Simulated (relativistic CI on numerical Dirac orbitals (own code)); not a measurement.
## Np37+: computed level list

Calculated at this level of theory: Dirac-Coulomb-Breit CI, KLI orbitals optimised for each configuration, a model potential for QED, unscaled Slater integrals (own radial code, finite nucleus).

CI space (outside the closed core [Ar] 3d10): 4s²4p⁶4d¹⁰4f¹⁰, 4s²4p⁶4d⁹4f¹¹, 4s²4p⁶4d¹⁰4f⁹5s, 4s²4p⁶4d⁸4f¹², 4s²4p⁶4d¹⁰4f⁸5s², 4s²4p⁶4d¹⁰4f⁹5p, 4s²4p⁵4d¹⁰4f¹¹, 4s²4p⁶4d¹⁰4f⁸5s5p, 4s²4p⁶4d⁹4f¹⁰5s, 4s4p⁶4d¹⁰4f¹¹, 4s²4p⁴4d¹⁰4f¹², 4s²4p⁶4d¹⁰4f⁹6s, 4p⁶4d¹⁰4f¹², 4s4p⁶4d⁹4f¹², 4s4p⁵4d¹⁰4f¹², 4p⁶4d¹⁰4f¹¹5s. Levels of other configurations are missing.

The lowest level is 4s²4p⁶4d¹⁰4f¹⁰ ⁵I8, with 61 % of that term; Hund's rules for 4s²4p⁶4d¹⁰4f¹⁰ give ⁵I with J = 8, in agreement.

| No. | Configuration | Term | J | E (cm⁻¹) | % | Landé g | jj configuration (%) |
| --- | --- | --- | --- | --- | --- | --- | --- |
| 1 | 4s²4p⁶4d¹⁰4f¹⁰ | ⁵I | 8 | 0.0 | 61 | 1.188 | 4f7/2^4 (92) |
| 2 | 4s²4p⁶4d¹⁰4f¹⁰ | ³G | 5 | 47014.5 | 47 | 1.181 | 4f7/2^4 (95) |
| 3 | 4s²4p⁶4d¹⁰4f¹⁰ | ³D | 2 | 54788.1 | 30 | 1.196 | 4f7/2^4 (98) |
| 4 | 4s²4p⁶4d¹⁰4f¹⁰ | ³H | 6 | 72783.0 | 47 | 1.162 | 4f7/2^4 (80) |
| 5 | 4s²4p⁶4d¹⁰4f¹⁰ | ³F | 4 | 86535.8 | 48 | 1.198 | 4f7/2^4 (86) |
| 6 | 4s²4p⁶4d¹⁰4f¹⁰ | ⁵I | 7 | 92612.9 | 81 | 1.142 | 4f5/2^5 4f7/2^5 (94) |
| 7 | 4s²4p⁶4d¹⁰4f¹⁰ | ³F | 4 | 94199.6 | 35 | 1.098 | 4f7/2^4 (87) |
| 8 | 4s²4p⁶4d¹⁰4f¹⁰ | ¹D | 2 | 123220.7 | 25 | 1.267 | 4f7/2^4 (67) |
| 9 | 4s²4p⁶4d¹⁰4f¹⁰ | ⁵I | 8 | 124064.3 | 31 | 1.094 | 4f5/2^5 4f7/2^5 (87) |
| 10 | 4s²4p⁶4d¹⁰4f¹⁰ | ⁵F | 5 | 134778.4 | 35 | 1.120 | 4f5/2^5 4f7/2^5 (91) |
| 11 | 4s²4p⁶4d¹⁰4f¹⁰ | ³G | 4 | 139772.6 | 36 | 1.061 | 4f5/2^5 4f7/2^5 (95) |
| 12 | 4s²4p⁶4d¹⁰4f¹⁰ | ⁵G | 6 | 142378.8 | 50 | 1.208 | 4f5/2^5 4f7/2^5 (81) |
| 13 | 4s²4p⁶4d¹⁰4f¹⁰ | ⁵F | 3 | 148044.6 | 49 | 1.227 | 4f5/2^5 4f7/2^5 (96) |
| 14 | 4s²4p⁶4d¹⁰4f¹⁰ | ³D | 1 | 149114.9 | 52 | 0.530 | 4f5/2^5 4f7/2^5 (98) |
| 15 | 4s²4p⁶4d¹⁰4f¹⁰ | ³F | 2 | 153311.2 | 37 | 1.201 | 4f5/2^5 4f7/2^5 (88) |
| 16 | 4s²4p⁶4d¹⁰4f¹⁰ | ³L | 9 | 155209.9 | 81 | 1.087 | 4f5/2^5 4f7/2^5 (100) |
| 17 | 4s²4p⁶4d¹⁰4f¹⁰ | ⁵G | 5 | 160989.7 | 47 | 1.241 | 4f5/2^5 4f7/2^5 (87) |
| 18 | 4s²4p⁶4d¹⁰4f¹⁰ | ³I | 7 | 167624.2 | 41 | 1.050 | 4f5/2^5 4f7/2^5 (91) |
| 19 | 4s²4p⁶4d¹⁰4f¹⁰ | ⁵D | 4 | 174737.6 | 31 | 1.120 | 4f5/2^5 4f7/2^5 (82) |
| 20 | 4s²4p⁶4d¹⁰4f¹⁰ | ³F | 3 | 175025.6 | 42 | 1.043 | 4f5/2^5 4f7/2^5 (95) |
| 21 | 4s²4p⁶4d¹⁰4f¹⁰ | ³M | 10 | 178517.7 | 87 | 1.082 | 4f5/2^5 4f7/2^5 (96) |
| 22 | 4s²4p⁶4d¹⁰4f¹⁰ | ³P | 0 | 187483.2 | 58 |  | 4f7/2^4 (65) |
| 23 | 4s²4p⁶4d¹⁰4f¹⁰ | ³K | 6 | 188953.9 | 29 | 1.001 | 4f5/2^5 4f7/2^5 (87) |
| 24 | 4s²4p⁶4d¹⁰4f¹⁰ | ³I | 5 | 195093.9 | 26 | 1.002 | 4f5/2^5 4f7/2^5 (88) |
| 25 | 4s²4p⁶4d¹⁰4f¹⁰ | ⁵D | 3 | 197992.4 | 38 | 1.268 | 4f5/2^5 4f7/2^5 (90) |
| 26 | 4s²4p⁶4d¹⁰4f¹⁰ | ³H | 4 | 206448.4 | 35 | 0.978 | 4f5/2^5 4f7/2^5 (92) |
| 27 | 4s²4p⁶4d¹⁰4f¹⁰ | ³P | 2 | 208291.0 | 28 | 1.161 | 4f5/2^5 4f7/2^5 (75) |
| 28 | 4s²4p⁶4d¹⁰4f¹⁰ | ³H | 6 | 208566.7 | 35 | 1.056 | 4f5/2^5 4f7/2^5 (77) |
| 29 | 4s²4p⁶4d¹⁰4f¹⁰ | ¹L | 8 | 211360.7 | 41 | 1.025 | 4f5/2^5 4f7/2^5 (82) |
| 30 | 4s²4p⁶4d¹⁰4f¹⁰ | ⁵I | 6 | 211907.3 | 48 | 1.102 | 4f5/2^4 4f7/2^6 (80) |
| 31 | 4s²4p⁶4d¹⁰4f¹⁰ | ¹K | 7 | 225220.6 | 47 | 1.034 | 4f5/2^5 4f7/2^5 (76) |
| 32 | 4s²4p⁶4d¹⁰4f¹⁰ | ³P | 1 | 226057.8 | 50 | 1.328 | 4f5/2^5 4f7/2^5 (76) |
| 33 | 4s²4p⁶4d¹⁰4f¹⁰ | ³F | 2 | 230165.6 | 61 | 0.821 | 4f5/2^5 4f7/2^5 (76) |
| 34 | 4s²4p⁶4d¹⁰4f¹⁰ | ⁵I | 5 | 232050.8 | 33 | 1.104 | 4f5/2^4 4f7/2^6 (80) |
| 35 | 4s²4p⁶4d¹⁰4f¹⁰ | ³G | 3 | 234193.8 | 42 | 0.939 | 4f5/2^5 4f7/2^5 (68) |
| 36 | 4s²4p⁶4d¹⁰4f¹⁰ | ¹G | 4 | 236820.7 | 30 | 1.015 | 4f5/2^5 4f7/2^5 (57) |
| 37 | 4s²4p⁶4d¹⁰4f¹⁰ | ⁵F | 2 | 245553.7 | 57 | 1.010 | 4f5/2^4 4f7/2^6 (92) |
| 38 | 4s²4p⁶4d¹⁰4f¹⁰ | ¹G | 4 | 247233.4 | 27 | 1.007 | 4f5/2^4 4f7/2^6 (62) |
| 39 | 4s²4p⁶4d¹⁰4f¹⁰ | ³K | 8 | 248389.7 | 36 | 1.021 | 4f5/2^4 4f7/2^6 (94) |
| 40 | 4s²4p⁶4d¹⁰4f¹⁰ | ³H | 5 | 251344.6 | 52 | 1.048 | 4f5/2^5 4f7/2^5 (84) |
| 41 | 4s²4p⁶4d¹⁰4f¹⁰ | ³I | 7 | 252955.6 | 47 | 1.049 | 4f5/2^4 4f7/2^6 (76) |
| 42 | 4s²4p⁶4d¹⁰4f¹⁰ | ³G | 3 | 257463.1 | 35 | 1.019 | 4f5/2^4 4f7/2^6 (78) |
| 43 | 4s²4p⁶4d¹⁰4f¹⁰ | ³P | 1 | 261601.8 | 41 | 1.068 | 4f5/2^4 4f7/2^6 (79) |
| 44 | 4s²4p⁶4d¹⁰4f¹⁰ | ⁵S | 2 | 263169.5 | 27 | 1.206 | 4f5/2^4 4f7/2^6 (92) |
| 45 | 4s²4p⁶4d¹⁰4f¹⁰ | ⁵G | 4 | 264470.8 | 53 | 1.181 | 4f5/2^4 4f7/2^6 (92) |

Energies count from the lowest computed level. Filled j subshells are mostly left out of the jj labels.

The mean weight of the leading LS term, summed over parents, in these 45 levels is 44 %, and that of the leading jj configuration (from the same eigenvectors) 85 %, so the LS labels are nominal.

At this charge energies of transitions that change n are usually good to better than 1 %, and those within a shell (Δn = 0) to a few per cent. Terms inside the open d or f shell come out too wide with unscaled integrals, by 10 to 20 % near the neutral atom and by less at high charge.

LS names give the leading component of a level, which can be under half, so a name can repeat, a term be missing and a line seem to break the LS rules.

Run time: the run behind this took 21 s of wall time on one thread (processor not recorded).
